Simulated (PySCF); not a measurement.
Geometries of 4 isomers of C2H11GeNSi, from PBE0-D3(BJ)/def2-SVP geometry optimisation, gas phase in PySCF. One conformer each, no zero-point energy, no frequencies.

Question: Which isomer lies lowest at this level?
A.
```xyz
16
angstrom
C     -1.897    0.367    0.925
N     -0.930    1.016    0.071
Ge    -0.129    0.084   -1.299
C      1.125   -1.152   -0.454
Si     1.958   -0.387    1.053
H     -1.489   -0.586    1.301
H     -2.869    0.135    0.443
H     -2.108    0.983    1.815
H     -1.201    1.962   -0.175
H     -1.145   -0.686   -2.182
H      0.611    1.138   -2.143
H      1.888   -1.448   -1.192
H      0.597   -2.073   -0.158
H      1.021   -0.313    2.213
H      2.467    0.983    0.740
H      3.129   -1.226    1.465
```
B.
```xyz
16
angstrom
C     -2.168    0.910   -1.024
Si    -0.992   -0.037    0.091
C     -1.225   -1.890   -0.084
N      0.652    0.342   -0.344
Ge     2.120   -0.761   -0.292
H     -3.218    0.717   -0.751
H     -2.021    0.615   -2.075
H     -2.001    1.996   -0.950
H     -1.303    0.342    1.514
H     -2.263   -2.164    0.162
H     -0.567   -2.457    0.593
H     -1.022   -2.217   -1.116
H      0.885    1.324   -0.460
H      1.996   -1.873   -1.353
H      2.281   -1.426    1.093
H      3.350    0.116   -0.592
```
C.
```xyz
16
angstrom
C     -1.896    0.526    0.138
C     -1.142   -0.109    1.298
Ge     0.692   -0.644    0.814
N      0.770   -1.904   -0.536
Si     1.920    1.220   -0.035
H     -1.410    1.455   -0.204
H     -1.944   -0.152   -0.730
H     -2.933    0.783    0.409
H     -1.078    0.580    2.157
H     -1.664   -1.011    1.661
H      1.390   -1.277    2.038
H      0.282   -2.775   -0.339
H      0.462   -1.563   -1.443
H      3.388    0.937   -0.042
H      1.674    2.448    0.786
H      1.489    1.513   -1.440
```
D.
```xyz
16
angstrom
C     -2.147   -0.032    0.563
C     -1.072   -0.364   -0.463
N     -0.292    0.768   -0.917
Si     1.077    1.436   -0.090
Ge     2.581   -0.311    0.517
H     -2.710   -0.932    0.857
H     -1.705    0.406    1.471
H     -2.866    0.698    0.158
H     -0.380   -1.112   -0.036
H     -1.532   -0.860   -1.336
H     -0.798    1.387   -1.542
H      1.743    2.387   -1.032
H      0.781    2.213    1.166
H      2.918   -1.205   -0.693
H      3.896    0.287    1.056
H      2.001   -1.217    1.623
```

Answer: B. That is `[GeH3][NH][SiH](C)C`, 21.7 kcal/mol below the next.

```
                    SMILES                   atoms numbered as above       E (Eh)  relative (kcal/mol)  relative (kJ/mol)  dipole (D)
       C[SiH](C)[NH][GeH3]     [CH3:1][SiH:2]([CH3:3])[NH:4][GeH3:5]  -2503.13350                  0.0                0.0        0.68
           CCN[SiH2][GeH3]      [CH3:1][CH2:2][NH:3][SiH2:4][GeH3:5]  -2503.09894                 21.7               90.7        1.60
C[CH2][Ge@@H]([NH2])[SiH3]  [CH3:1][CH2:2][Ge@@H:3]([NH2:4])[SiH3:5]  -2503.09866                 21.9               91.5        1.86
    C[NH][GeH2][CH2][SiH3]      [CH3:1][NH:2][GeH2:3][CH2:4][SiH3:5]  -2503.08440                 30.8              128.9        1.22
```

Time and hardware: 4 timed runs behind this (PBE0-D3(BJ)/def2-SVP geometry optimisation; inputs of 16 atoms) needed 93 s to 2 min of wall time each, on one thread (processor not recorded).
